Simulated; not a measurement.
The numbers below are computed, except where a source is named.
Ra XLIV, 45 electrons, occupied as [Kr] 4d9 (the NIST ground configuration).

Level of theory: non-relativistic Kohn-Sham, PBE, spin-polarised, spherical densities, point nucleus; open shells are filled with parallel spins first (spin-orbit coupling, left out, can overturn this in heavy ions); relativity is left out, which matters for an element this heavy (a radial shooting solver on a logarithmic mesh with Libxc functionals).

Energy parts (eV):
part                       energy
total                  -596886.00
kinetic                 596813.48
electron-nucleus      -1324833.55
Hartree                 140016.91
exchange-correlation     -8882.85

Orbitals (lengths in bohr, moments of r in powers of bohr; <r^-3> diverges for s and p1/2):
orbital  occ.  eigenvalue (eV)      <r^2>  <r^-3>
1s up       1        -93463.56  0.0003947       -
1s down     1        -93463.53  0.0003947       -
2s up       1        -17620.30   0.006084       -
2s down     1        -17618.84   0.006084       -
2p up       3        -17081.65   0.004474   24470
2p down     3        -17080.52   0.004474   24470
3s up       1        -5750.984    0.03618       -
3s down     1        -5750.235    0.03617       -
3p up       3        -5497.053    0.03304    5599
3p down     3        -5496.317    0.03303    5600
3d up       5        -5026.549    0.02508    1008
3d down     5        -5025.467    0.02507    1008
4s up       1        -2579.734     0.1429       -
4s down     1        -2577.124     0.1430       -
4p up       3        -2464.009     0.1408    1742
4p down     3        -2461.362     0.1409    1740
4d up       5        -2255.176     0.1332   300.7
4d down     4        -2252.435     0.1333   300.5

The highest occupied level is 4d down at -2252.4 eV. The density falls to 0.001 e/bohr^3 at r = 0.97 bohr. Spin moment in Bohr magnetons: 1. Summed over all electrons, <r^2> = 2.891 bohr^2, which gives a Langevin (diamagnetic) susceptibility term of -2.29 x 10^-6 cm^3/mol. The spin density at the nucleus is -1.313 e/bohr^3 (1s -0.277, 2s -1.387, 3s -1.628, 4s 1.980). For comparison, the ionisation energy in NIST's Atomic Spectra Database is 2271 eV (theoretical). In exact Kohn-Sham theory the highest level is minus the ionisation energy, but local and semilocal functionals leave it too shallow, through self-interaction and a potential that decays too fast; potentials with the right tail come closer. Virial ratio -V/T = 2.00012.

Timing: the calculation behind this took 0.14 s of wall time on one thread (processor not recorded).
